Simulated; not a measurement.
Reactions of CH4OSZn, SMILES `O[CH2][Zn][SH]`.

Computed with an electronic-structure code on PBE0-D4/def2-TZVP structures; ΔE is electronic, products minus reactants. CCSD(T)/CBS is the MP2 limit (def2-TZVPP, def2-QZVPP) plus CCSD(T) − MP2 in def2-TZVPP, frozen cores. This one scheme is used for every species. DFT in def2-TZVPP. Scalar relativity is left out up to krypton. Each species was taken in one conformer, which may not be the lowest.

```tsv
reaction	MP2/CBS(def2) (kJ/mol)	PBE0-D4 (kJ/mol)	ωB97M-V (kJ/mol)
`O[CH2][Zn][SH]` + H–F → `O[CH2][Zn][F]` + H₂S	20	19	11
`O[CH2][Zn][SH]` → `C[S][Zn][OH]`	-120	-98	-100
`O[CH2][Zn][SH]` + `CSBO[SiH3]` → `C[S][Zn][SH]` + `OCBO[SiH3]`	-41	-37	-41
`O[CH2][Zn][SH]` + CH₄ → `C[CH2][Zn][SH]` + H₂O	-71	-56	-55
`O[CH2][Zn][SH]` + CH₄ → `[CH3][Zn][CH2]O` + H₂S	125	126	122
`O[CH2][Zn][SH]` + `CC` → `C[CH2][Zn][SH]` + CH₃OH	-14	-8	-9
`O[CH2][Zn][SH]` + HCl → `[SH][Zn][Cl]` + CH₃OH	-174	-167	-168
`O[CH2][Zn][SH]` + H₂ → `O[CH2][ZnH]` + H₂S	98	84	80
```

Give the CCSD(T)/CBS values in the same order. (Estimate.)

The program gave: 15, -111, -44, -64, 124, -12, -174, 89 kJ/mol.

Largest T1 diagnostic: 0.016, for `O[CH2][Zn][F]`.

Wall-clock times of runs on species here (2 to 12 atoms): CCSD(T)/def2-TZVPP single point (10 runs), 0.1 s to 3.1 min each on 2 to 4 threads; MP2/def2-QZVPP single point (2 runs), 24 to 25 s each on 4 threads. The processor was Arm Neoverse V1 (where recorded). Some hosts were shared with other jobs. The program was a development build.
